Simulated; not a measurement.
The numbers below are computed, except where a source is named.
All-electron atom: H in 1s1.

Code: a radial shooting solver on a logarithmic mesh with Libxc functionals. Model: scalar-relativistic Kohn-Sham, MS2 meta-GGA, spin-polarised, spherical densities, finite nucleus; open shells are filled with parallel spins first; meta-GGA in the generalised Kohn-Sham scheme; Gaussian nuclear charge, rms radius 0.8783 fm.

Energy parts (eV):
part                   energy
total                 -13.789
kinetic                13.620
electron-nucleus      -27.221
Hartree                 8.453
exchange-correlation   -8.641

Orbitals (lengths in bohr, moments of r in powers of bohr; <r^-3> diverges for s and p1/2; r(90%) holds 90 % of the orbital's charge):
orbital  occ.  eigenvalue (eV)  r(90%)  <r^-3>
1s up       1          -8.0612    2.71       -

The highest occupied level is 1s up at -8.061 eV. The electron density at the nucleus is 0.3253 e/bohr^3 (large components only). For comparison, the ionisation energy in NIST's Atomic Spectra Database is 13.598 eV (theoretical). In exact Kohn-Sham theory the highest level is minus the ionisation energy, but local and semilocal functionals leave it too shallow, through self-interaction and a potential that decays too fast; potentials with the right tail come closer. The density falls to 0.001 e/bohr^3 at r = 2.89 bohr. Summed over all electrons, <r^2> = 3.105 bohr^2, which gives a Langevin (diamagnetic) susceptibility term of -2.46 x 10^-6 cm^3/mol.

Timing: the run behind this needed 0.03 s on one thread (processor not recorded).
